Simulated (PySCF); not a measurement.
## Electric field gradients and quadrupole coupling constants

Compound: C5H10O2Si2.
Cartesian coordinates in Å at the GFN2-xTB level; atoms count from 1:
```xyz
19
C5H10O2Si2 angstrom
O     -0.5710    2.3509    0.8333
C     -1.2560    1.6441    0.1222
O     -2.3748    2.1225   -0.4733
C     -1.0124    0.2597   -0.1954
C     -0.0419   -0.5464    0.3170
C      1.0223   -0.2489    1.2687
Si     2.5333    0.4620    0.3192
C     -0.2650   -1.8647   -0.3747
Si    -1.7606   -1.0631   -1.3041
H     -2.4976    3.0523   -0.2291
H      1.3244   -1.1445    1.8123
H      0.6983    0.5170    1.9722
H      2.1546    1.6628   -0.4129
H      2.9961   -0.5674   -0.6201
H      3.5805    0.7294    1.3065
H      0.5951   -2.1694   -0.9699
H     -0.4749   -2.6749    0.3230
H     -3.0738   -1.5989   -0.9554
H     -1.5864   -0.9133   -2.7469
```

Field gradients from the PBE0/pcSseg-1 density (PySCF, non-relativistic), principal values in atomic units, ordered |Vxx| ≤ |Vyy| ≤ |Vzz|:

```
atom      Vxx      Vyy      Vzz
  O1   0.7558   0.7936  -1.5494
  O3  -0.3974  -1.2356   1.6330
```

Q: Find the asymmetry η = (Vxx − Vyy)/Vzz and the couplings χ = eQV/h (234.96 MHz × Q in barn × V in au), with Q(17O) = −0.0256 b.

A: 
```
atom           environment  nucleus     η  χzz (MHz)  χxx (MHz)  χyy (MHz)
  O1  acid carbonyl oxygen      17O  0.02       9.32      -4.55      -4.77
  O3  acid hydroxyl oxygen      17O  0.51      -9.82       2.39       7.43
```

The gradient is axial or nearly so (η below 0.05) at O1. 

Q: What is Vzz at O3 in SI units (1 au = 9.71736 × 10²¹ V/m²)?

A: 1.6330 au = 15.868 × 10²¹ V/m².

Q: And the gradient at the other heavy atoms, for which no coupling is worked out here?

A: 
| atom | environment | Vzz (au) | η |
| --- | --- | --- | --- |
| C2 | carboxylic acid carbon | -0.422 | 0.88 |
| C4 | fully substituted alkene carbon | 0.167 | 0.83 |
| C5 | fully substituted alkene carbon | 0.508 | 0.32 |
| C6 | sp3 carbon bound to silicon | 0.061 | 0.77 |
| Si7 | SiH3 silicon | 0.275 | 0.41 |
| C8 | sp3 carbon bound to silicon | 0.087 | 0.90 |
| Si9 | SiH2 silicon | 0.419 | 0.03 |

Were the hydrogens deuterons (Q(2H) = 0.00286 b), χzz would run from 107 kHz (H14) to 295 kHz (H10).

Isolated species at its GFN2-xTB geometry (one conformer only). GFN2-xTB bond lengths can be off by several hundredths of an ångström, more for odd bonds, and the gradients follow them. The small basis limits the accuracy of the gradients.

These values come from a run that also computed NMR shieldings. On one thread, Intel Xeon at 2.50 GHz (x86_64), shared host, this took 2.1 min of wall time and 1.0 GiB of memory at its peak.
